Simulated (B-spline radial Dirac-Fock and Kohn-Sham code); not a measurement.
# Core and valence levels of No³⁸⁺

System: nobelium as No³⁸⁺ in the configuration 1s2 2s2 2p6 3s2 3p6 3d10 4s2 4p6 4d10 4f14 5s2 5p2; nuclear rms radius 5.8989 fm (A = 259).

The computed values come from a radial finite-basis atomic code: relaxed Dirac-Fock hole states (ΔSCF) with Breit and QED corrections and a finite nucleus. Electron correlation is not included. Energies are counted from the vacuum level.

All terms are in eV, carry their sign (relaxation lowers the binding energy) and add up to the binding energy; ⟨r⟩ is the mean radius of the orbital in the initial state.

```csv
subshell,−ε (Koopmans),relaxation,Breit,QED,binding energy,⟨r⟩ (bohr)
K,151711.6,-95.64,-693.34,-372.15,150550.5,0.012
L1,30774.3,-49.86,-91.66,-66.18,30566.7,0.048
L2,29812.0,-56.47,-151.85,-9.02,29594.6,0.038
L3,23315.8,-48.08,-73.73,-9.47,23184.6,0.050
M1,9045.9,-22.32,-19.60,-15.51,8988.4,0.125
M2,8604.3,-24.12,-32.41,-2.61,8545.2,0.117
M3,7048.6,-19.88,-14.99,-2.70,7011.0,0.137
M4,6373.5,-23.61,-14.13,0.94,6336.7,0.118
M5,6080.8,-22.28,-9.61,0.26,6049.2,0.124
N1,3368.9,-5.41,-5.42,-4.37,3353.7,0.268
N2,3160.6,-5.75,-8.75,-0.65,3145.4,0.264
N3,2720.3,-4.13,-3.76,-0.72,2711.7,0.301
N4,2396.4,-4.62,-3.20,0.28,2388.9,0.292
N5,2317.6,-4.17,-2.02,0.10,2311.5,0.303
N6,1896.2,-5.20,-1.00,0.29,1890.3,0.282
N7,1873.9,-4.94,-0.45,0.21,1868.7,0.286
O1,1615.0,-0.63,-1.87,-1.45,?,0.508
"O2,3",1429.8,-0.48,-1.81,-0.23,1427.2,0.568
```

Q: Which binding energy belongs in the row of O1?

A: 1611.0 eV, the sum of the terms in that row (to rounding).

For the deepest level, K (1s), the Breit terms make up -0.461 % of the binding energy, QED -0.247 % and orbital relaxation -0.064 %.

Going to the tabulated ground configuration of the next ion removes an electron from O2,3 (5p), computed at 1427.2 eV. NIST lists 1500 ± 70 eV as the ionisation energy of this species (theoretical), +72.77 eV from the computed value. Where a p, d or f shell is open in either ion the computed value averages over both j values and all terms, while the table refers to the lowest levels; that difference holds spin-orbit splitting (largest in heavy or highly charged ions), term energies where several electrons share open shells, and correlation, and it can reach 10 % or more.
